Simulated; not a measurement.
`C[N](C)[GaH2]` + `BO` → `B[O][GaH2]` + `CNC` at 298.15 K and 1 bar (ligand exchange at a Ga–N bond).

Calculated with an electronic-structure code (gas phase, PBE0-D4/def2-TZVP geometries, no zero-point term in ΔE). CBS: MP2 limit from def2 TZ/QZ plus the TZ coupled-cluster correction, frozen cores. This one scheme is used for every species. For Ga outer-core shells are correlated without core-valence functions, which leaves a few kJ/mol of doubt a bond. Scalar relativity is left out up to krypton.

```tsv
species	CCSD(T)/CBS energy (Eh)	H − E (kJ/mol)	S (J/(mol·K))
`C[N](C)[GaH2]`	-2059.55128	270.6	323.7
`BO`	-101.80414	103.5	230.4
`B[O][GaH2]`	-2026.35181	117.1	314.9
`CNC`	-135.00321	256.9	271.4
```

H − E and S are ideal-gas, rigid-rotor, harmonic terms from PBE0-D4/def2-TZVP. 1 Eh = 2625.50 kJ/mol, R = 8.31446 J/(mol·K).

Task: By hand: ΔE, ΔH, ΔS and ΔG.

Result: ΔE = (-2026.35181) + (-135.00321) − (-2059.55128) − (-101.80414) = 0.00040 Eh = 1.1 kJ/mol. Δ(H − E) = 117.1 + 256.9 − 270.6 − 103.5 = -0.1, so ΔH = 1.0 kJ/mol. ΔS = 314.9 + 271.4 − 323.7 − 230.4 = 32.2 J/(mol·K). ΔG = 1.0 − 298.15 × (32.2)/1000 = -8.6 kJ/mol.

Task: By hand: the equilibrium constant, and the temperature at which ΔG would vanish if ΔH and ΔS stayed fixed.

Result: log₁₀ K = −ΔG/(RT ln 10) = 1.5. ΔG = 0 at ΔH/ΔS = 31 K, though so small a ΔH makes that figure unsure.

TΔS isn't small against ΔH here. A doubt of 5 kJ/mol in ΔE shifts log₁₀ K by 0.9 here. These are equilibria of isolated gas molecules and say nothing of rates. Largest T1 diagnostic: 0.016 (customary marks: 0.02 for closed shells, 0.045 for open ones).

Wall-clock times of runs on species here (5 to 12 atoms): PBE0-D4/def2-TZVP relaxation (4 runs), 3.9 to 61 s each; PBE0-D4/def2-TZVP vibrational analysis (4 runs), 13 s to 2.8 min each. They ran on 2 to 4 threads of Arm Neoverse N1 or Arm Neoverse V1 (where recorded). Some hosts were shared, and the program was a development build.
